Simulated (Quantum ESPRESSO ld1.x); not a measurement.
Problem. The mean radii <r> (bohr) of the occupied orbitals of an atom or ion are listed with their occupations. Calculated with ld1.x of Quantum ESPRESSO 7.5: Dirac Kohn-Sham, relativistic LDA (MacDonald-Vosko exchange, VWN5 correlation), spin-unpolarised, spherical densities, point nucleus.

orbital  occ.      <r>
1s1/2       2  0.01178
2s1/2       1  0.04693

Name the element and its charge. Open shells, if any, fill j = l - 1/2 first.

Solution. Z = 101, mendelevium, charge +98: Md98+ in [He] 2s1. The 1s radius gives Z: for a bare nucleus <r> = (2 gamma + 1)/(2Z) with gamma = sqrt(1 - (Z/c)^2), 0.01164 bohr for Z = 101, and screening makes it slightly larger (0.01178 here). The occupations add up to 3, and the charge is Z minus that.

Cost: the run behind this needed 0.57 s of wall time on one thread of Intel Xeon at 2.6 GHz. The host was shared with other jobs.
